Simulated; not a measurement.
The numbers below are computed, except where a source is named.
Task: The mean radii <r> (bohr) of the occupied orbitals of an atom or ion are listed with their occupations. Code: a radial shooting solver on a logarithmic mesh with Libxc functionals. Model: Dirac Kohn-Sham, PBEsol, spin-unpolarised, spherical densities, finite nucleus; Fermi nuclear charge, rms radius of each element as measured or else 0.836 A^(1/3) + 0.57 fm.

| orbital | occ. | <r> |
|---|---|---|
| 1s1/2 | 2 | 0.01052 |
| 2s1/2 | 2 | 0.04320 |
| 2p1/2 | 2 | 0.03387 |
| 2p3/2 | 4 | 0.04655 |
| 3s1/2 | 2 | 0.1139 |
| 3p1/2 | 2 | 0.1056 |
| 3p3/2 | 4 | 0.1282 |
| 3d3/2 | 4 | 0.1095 |
| 3d5/2 | 6 | 0.1158 |
| 4s1/2 | 2 | 0.2447 |
| 4p1/2 | 2 | 0.2405 |
| 4p3/2 | 4 | 0.2823 |
| 4d3/2 | 4 | 0.2742 |
| 4d5/2 | 6 | 0.2856 |
| 4f5/2 | 6 | 0.2655 |
| 4f7/2 | 8 | 0.2709 |
| 5s1/2 | 2 | 0.4881 |
| 5p1/2 | 2 | 0.4979 |
| 5p3/2 | 4 | 0.5824 |
| 5d3/2 | 4 | 0.6225 |
| 5d5/2 | 6 | 0.6491 |
| 6s1/2 | 2 | 1.029 |
| 6p1/2 | 2 | 1.114 |
| 5f5/2 | 6 | 0.7941 |
| 6p3/2 | 4 | 1.368 |
| 5f7/2 | 8 | 0.8150 |
| 7s1/2 | 2 | 2.798 |
| 6d3/2 | 4 | 2.001 |
| 6d5/2 | 2 | 2.205 |

Name the element and its charge. Open shells, if any, fill j = l - 1/2 first.

Result: Z = 108, hassium, charge 0: Hs in [Rn] 5f14 6d6 7s2. The 1s radius gives Z: for a bare nucleus <r> = (2 gamma + 1)/(2Z) with gamma = sqrt(1 - (Z/c)^2), 0.01033 bohr for Z = 108, and screening makes it slightly larger (0.01052 here). The occupations add up to 108, and the charge is Z minus that.

The calculation behind this took 2.9 s of wall time on one thread (processor not recorded).
